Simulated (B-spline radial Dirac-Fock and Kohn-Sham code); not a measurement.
## Binding energies of Fm⁶³⁺

System: fermium as Fm⁶³⁺ in the configuration [Kr] 4d1; nuclear rms radius 5.8852 fm (A = 257).

Input of the calculation (task.json; shells as n, l, electrons):

```json
{"items": [{
  "Z": 100,
  "q": 63,
  "cfg": [[1, 0, 2], [2, 0, 2], [2, 1, 6], [3, 0, 2], [3, 1, 6], [3, 2, 10], [4, 0, 2], [4, 1, 6], [4, 2, 1]],
  "A": 257,
  "rrms": 5.8852,
  "do": ["binding"]
}]}
```

Command: `python xray_run.py task.json out`

The computed values come from a B-spline atomic structure program: Dirac-Fock (average of configuration) total-energy differences with a finite nucleus, the Breit interaction including its frequency dependence, and self-energy and vacuum-polarisation corrections. Correlation energy is missing from these numbers. Energies are counted from the vacuum level.

All terms are in eV, carry their sign (relaxation lowers the binding energy) and add up to the binding energy; ⟨r⟩ is the mean radius of the orbital in the initial state.

| subshell | −ε (Koopmans) | relaxation | Breit | QED | binding energy | ⟨r⟩ (bohr) |
| --- | --- | --- | --- | --- | --- | --- |
| K | 146863.7 | -70.92 | -649.41 | -346.26 | 145797.1 | 0.012 |
| L1 | 31615.8 | -27.48 | -86.20 | -60.81 | 31441.3 | 0.049 |
| L2 | 30688.2 | -33.48 | -140.50 | -7.55 | 30506.7 | 0.040 |
| L3 | 24825.8 | -26.18 | -70.30 | -8.59 | 24720.7 | 0.051 |
| M1 | 10951.4 | -6.51 | -19.45 | -14.67 | 10910.8 | 0.128 |
| M2 | 10539.0 | -7.62 | -31.25 | -2.31 | 10497.8 | 0.119 |
| M3 | 9099.3 | -5.67 | -15.21 | -2.55 | 9075.9 | 0.138 |
| M4 | 8479.7 | -7.76 | -13.79 | 0.88 | 8459.0 | 0.119 |
| M5 | 8202.2 | -7.00 | -9.46 | 0.22 | 8186.0 | 0.124 |
| N1 | 5194.5 | -0.90 | -6.52 | -4.87 | 5182.2 | 0.257 |
| N2 | 4995.8 | -1.06 | -10.16 | -0.74 | 4983.8 | 0.252 |
| N3 | 4510.4 | -0.79 | -4.90 | -0.87 | 4503.8 | 0.279 |
| N4,5 | 4193.0 | -0.87 | -3.30 | 0.13 | 4189.0 | 0.273 |

For the deepest level, K (1s), the Breit terms make up -0.445 % of the binding energy, QED -0.237 % and orbital relaxation -0.049 %.

Going to the tabulated ground configuration of the next ion removes an electron from N4,5 (4d), computed at 4189.0 eV. NIST lists 4245 ± 19 eV as the ionisation energy of this species (theoretical), +56.01 eV from the computed value. Where a p, d or f shell is open in either ion the computed value averages over both j values and all terms, while the table refers to the lowest levels; that difference holds spin-orbit splitting (largest in heavy or highly charged ions), term energies where several electrons share open shells, and correlation, and it can reach 10 % or more.
